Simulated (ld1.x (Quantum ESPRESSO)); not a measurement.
**Pseudopotential generation for technetium (Tc): PAW, LDA (PZ), scalar-relativistic.**

The input file (ld1.x (Quantum ESPRESSO) 7.5):

```
&input
   title='Tc', zed=43., rel=1, dft='PZ', iswitch=3,
   config='[Kr] 4d5 5s1.75 5p0.25',
   nld=3, rlderiv=2.55, eminld=-7.0, emaxld=5.0, deld=0.02
 /
 &inputp
   pseudotype=3, lpaw=.true., tm=.true., lloc=-1, rcloc=0.60,
   nlcc=.true., new_core_ps=.true., rcore=0.40,
   which_augfun='BESSEL', rmatch_augfun=0.45,
   file_pseudopw='Tc.UPF', file_wfcaegen='ae.wfc', file_wfcncgen='nc.wfc', file_beta='beta', file_chi='chi', file_wfcusgen='us.wfc'
 /
6
4S  1  0   2.00   0.00  0.40  0.55  0.0
5S  2  0   1.75   0.00  0.40  0.55  0.0
4P  2  1   6.00   0.00  2.00  2.35  0.0
5P  3  1   0.25   0.00  2.00  2.35  0.0
4D  3  2   5.00   0.00  1.95  2.25  0.0
4D  3  2   0.00   0.20  1.95  2.25  0.0
 &test
   configts(1)='4s2 4p6 4d5 5s1.75 5p0.25'
 /
```

Command:

```bash
ld1.x < Tc.in > Tc.out
```

The program printed (shortened: banner, matrices, multipoles, cross overlaps and the repeated all-electron block are left out):

```
[... start of the log left out ...]

     s(1S/1S) =  1.000000  <r> =   0.0343  <r2> =    0.0016  r(max) =   0.0224
     s(2S/2S) =  1.000000  <r> =   0.1498  <r2> =    0.0264  r(max) =   0.1257
     s(2P/2P) =  1.000000  <r> =   0.1304  <r2> =    0.0208  r(max) =   0.1004
     s(3S/3S) =  1.000000  <r> =   0.4162  <r2> =    0.1984  r(max) =   0.3730
     s(3P/3P) =  1.000000  <r> =   0.4169  <r2> =    0.2023  r(max) =   0.3638
     s(4S/4S) =  1.000000  <r> =   1.0564  <r2> =    1.2658  r(max) =   0.9525
     s(4P/4P) =  1.000000  <r> =   1.1716  <r2> =    1.5753  r(max) =   1.0266
     s(3D/3D) =  1.000000  <r> =   0.3993  <r2> =    0.1914  r(max) =   0.3092
     s(4D/4D) =  1.000000  <r> =   1.7208  <r2> =    3.6449  r(max) =   1.2697
     s(5S/5S) =  1.000000  <r> =   3.2532  <r2> =   12.1455  r(max) =   2.7218
     s(5P/5P) =  1.000000  <r> =   4.6044  <r2> =   24.9252  r(max) =   3.6284

     ------------------------ End of All-electron run ------------------------

     --------------------- Generating PAW atomic setup --------------------

      Generating local potential from pseudized AE potential:
      Matching radius rcloc =   0.6000

      Local pseudo, rcloc= 0.600 Estimated cut-off energy=    66.88 Ry

      Computing core charge for nlcc:

       r > 0.40 : true rho core
      Core charge pseudized with two Bessel functions
      Integrated core pseudo-charge :  20.87
      Wfc-us  4S rcutus= 0.556  Estimated cut-off energy=   311.36 Ry
      l=   0 integral=    0.000003094 r(ikk)     0.638457533

 %%%%%%%%%%%%%%%%%%%%%%%%%%%%%%%%%%%%%%%%%%%%%%%%%%%%%%%%%%%%%%%%%%%%%%%%%%%%%%
     Error in routine compute_chi (1):
     chi too large beyond r_c
 %%%%%%%%%%%%%%%%%%%%%%%%%%%%%%%%%%%%%%%%%%%%%%%%%%%%%%%%%%%%%%%%%%%%%%%%%%%%%%

     stopping ...
```

The run stopped because the function χ = (ε − T − V_loc)φ does not vanish beyond the cutoff radius.

The run took about 0.1 s on one core of a shared server CPU.
